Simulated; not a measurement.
Neutral radium, 88 electrons, occupied as [Rn] 7s2.

Calculated with a radial shooting solver on a logarithmic mesh with Libxc functionals: non-relativistic Kohn-Sham, exchange-only PBE, spin-polarised, spherical densities, point nucleus; relativity is left out, which matters for an element this heavy.

Energy parts (eV):
total: -628385.71
kinetic: 628385.71
electron-nucleus: -1491962.23
Hartree: 246068.34
exchange: -10877.54

Orbitals (lengths in bohr, moments of r in powers of bohr; <r^-3> diverges for s and p1/2; r(90%) holds 90 % of the orbital's charge):
orbital  occ.  eigenvalue (eV)      <r>   <1/r>  r(90%)  <r^-3>
1s          2        -91562.54  0.01719   87.44  0.0305       -
2s          2        -15710.47  0.07207   20.69   0.110       -
2p          6        -15173.40  0.06081   20.73  0.0980   24480
3s          2        -3881.609   0.1802   8.108   0.262       -
3p          6        -3621.752   0.1711   8.070   0.254    5479
3d         10        -3136.464   0.1485   8.016   0.229   991.2
4s          2        -939.3033   0.3881   3.632   0.553       -
4p          6        -821.6630   0.3886   3.552   0.560    1376
4d         10        -603.1070   0.3874   3.393   0.573   226.1
4f         14        -302.5832   0.3806   3.131   0.592   55.89
5s          2        -193.1875   0.8208   1.640    1.16       -
5p          6        -149.7774   0.8628   1.546    1.23   303.2
5d         10         -75.4817   0.9854   1.331    1.44   39.55
6s          2         -27.4531    1.883  0.6815    2.68       -
6p          6         -16.2065    2.155  0.5922    3.12   44.26
7s          2          -2.4314    5.385  0.2310    7.96       -

The highest occupied level is 7s at -2.431 eV. Virial ratio -V/T = 2.00000.

Run time: the calculation behind this needed 0.45 s on one thread (processor not recorded).
